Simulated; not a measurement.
Reactions of ClFH₃NOZr (`[NH2][Zr]([OH])([F])[Cl]`).

Computed with an electronic-structure code on PBE0-D4/def2-TZVP structures; ΔE is electronic, products minus reactants. CBS: MP2 limit from def2 TZ/QZ plus the TZ coupled-cluster correction, frozen cores. This one scheme is used for every species. Functionals use def2-TZVPP. Elements past krypton have def2 core potentials. For I, Zr outer-core shells are correlated without core-valence functions, which leaves a few kJ/mol of doubt a bond. Each species was taken in one conformer, which may not be the lowest.

```json
{"reaction": "`[NH2][Zr]([OH])([F])[Cl]` + `CCO` → `CC[O][Zr]([OH])([F])[Cl]` + NH₃", "HF/CBS(def2) (kcal/mol)": "-20.3", "LDA (SPW92) (kcal/mol)": "-18.9", "CCSD/CBS(def2) (kcal/mol)": "-19.9", "PBE0-D4 (kcal/mol)": "-19.2"}
{"reaction": "`[NH2][Zr]([OH])([F])[Cl]` + CH₄ → `[CH3][Zr]([NH2])([OH])[F]` + HCl", "HF/CBS(def2) (kcal/mol)": "56.6", "LDA (SPW92) (kcal/mol)": "50.6", "CCSD/CBS(def2) (kcal/mol)": "51.5", "PBE0-D4 (kcal/mol)": "52.2"}
{"reaction": "`[NH2][Zr]([OH])([F])[Cl]` + HCl → `[NH2][Zr]([OH])([Cl])[Cl]` + H–F", "HF/CBS(def2) (kcal/mol)": "3.2", "LDA (SPW92) (kcal/mol)": "3.5", "CCSD/CBS(def2) (kcal/mol)": "1.9", "PBE0-D4 (kcal/mol)": "2.0"}
{"reaction": "`[NH2][Zr]([OH])([F])[Cl]` + `C=C(S)I` → `[OH][Zr]([F])([Cl])[I]` + `C=C(N)S`", "HF/CBS(def2) (kcal/mol)": "-27.7", "LDA (SPW92) (kcal/mol)": "-25.5", "CCSD/CBS(def2) (kcal/mol)": "-21.0", "PBE0-D4 (kcal/mol)": "-24.5"}
{"reaction": "`[NH2][Zr]([OH])([F])[Cl]` + HCl → `[NH2][Zr]([F])([Cl])[Cl]` + H₂O", "HF/CBS(def2) (kcal/mol)": "-7.4", "LDA (SPW92) (kcal/mol)": "-6.0", "CCSD/CBS(def2) (kcal/mol)": "-7.1", "PBE0-D4 (kcal/mol)": "-8.0"}
{"reaction": "`[NH2][Zr]([OH])([F])[Cl]` + CH₃NH₂ → `C[NH][Zr]([OH])([F])[Cl]` + NH₃", "HF/CBS(def2) (kcal/mol)": "1.1", "LDA (SPW92) (kcal/mol)": "-1.5", "CCSD/CBS(def2) (kcal/mol)": "-1.0", "PBE0-D4 (kcal/mol)": "-1.3"}
{"reaction": "`[NH2][Zr]([OH])([F])[Cl]` + H₂O → `[NH2][Zr]([OH])([OH])[Cl]` + H–F", "HF/CBS(def2) (kcal/mol)": "12.8", "LDA (SPW92) (kcal/mol)": "11.5", "CCSD/CBS(def2) (kcal/mol)": "11.0", "PBE0-D4 (kcal/mol)": "12.1"}
```

Problem. Give the CCSD(T)/CBS values in the same order. (Best estimate.)

Solution. The program gave: -20.2, 51.4, 1.4, -20.7, -7.5, -1.6, 10.9 kcal/mol.

Largest T1 diagnostic: 0.016, for `[NH2][Zr]([OH])([F])[Cl]`.

Wall-clock times of runs on species here (2 to 13 atoms): PBE0-D4/def2-TZVPP single point (17 runs), 0.15 to 6.5 s each on 2 to 4 threads, plus one NVIDIA H100 GPU for 2 of the runs; CCSD(T)/def2-TZVPP single point (17 runs), 0.25 s to 7.1 min each on 2 to 4 threads, plus one NVIDIA H100 GPU for 3 of the runs; PBE0-D4/def2-TZVP relaxation (17 runs), 0.65 s to 1.9 min each on 2 to 4 threads, plus one NVIDIA H100 GPU for 3 of the runs; PBE0-D4/def2-TZVP vibrational analysis (17 runs), 0.8 s to 2.7 min each on 2 to 4 threads, plus one NVIDIA H100 GPU for 3 of the runs. They ran on various AMD EPYC, Arm Neoverse and Intel Xeon processors (where recorded). Some hosts and some GPUs were shared, and the program was a development build.
